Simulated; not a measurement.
Ideal-gas functions of CH₃FSSn, SMILES `C[S][Sn][F]` at 500 K and 1 bar, from a frequency run at PBE0-D4/def2-TZVP.

Molar mass 184.81 g/mol, point group Cs (symmetry number 1), electronic degeneracy 1, moments of inertia 94.976, 249.334, 341.126 u Å². Harmonic wavenumbers (cm⁻¹, unscaled): 97, 123, 175, 207, 346, 562, 722, 968, 987, 1346, 1469, 1478, 3068, 3160, 3170.

Use S(trans) = R[1.5 ln M + 2.5 ln T − 1.1517]; rotational temperatures θ = 24.2544 K / I; S(rot) = R[ln(√π/σ · √(T³/θAθBθC)) + 1.5]; for each mode x = 1.438777 ν̃/T, S = R[x/(eˣ − 1) − ln(1 − e⁻ˣ)] and H = RT x/(eˣ − 1); 1 cm⁻¹ = 0.0119627 kJ/mol; R = 8.31446 J/(mol·K).

Task: By hand: the entropy, in J/(mol·K).

Result: Translation 184.7. Rotation: θ = 0.2554, 0.0973, 0.0711 K, giving 121.1. Vibration, mode by mode: 18.95, 16.99, 14.11, 12.74, 8.69, 5.17, 3.59, 2.05, 1.97, 0.86, 0.64, 0.63, 0.01, 0.01, 0.01, in all 86.4. Electronic 0.0. Sum 392.2 J/(mol·K).

Task: By hand: H − E and G − E in kJ/mol, counted from the electronic energy.

Result: Zero-point energy ½ × 17878 × 0.0119627 = 106.9; thermal vibration 21.0; translation, rotation and pV give 4 RT = 16.6. H − E = 144.5 kJ/mol, and G − E = 144.5 − 500 × 392.2/1000 = -51.6 kJ/mol.

Vibration gives 22 % of the entropy, 35.9 J/(mol·K) of it from the modes under 150 cm⁻¹: soft modes count most, and the harmonic formula is weakest for them. The sum counts one conformer and one mirror image; others add a mixing term.

Wall times of runs on this molecule (7 atoms): PBE0-D4/def2-TZVP relaxation, 37 s; PBE0-D4/def2-TZVP vibrational analysis, 2.3 min. They ran on 2 threads (processor not recorded). The program was a development build.
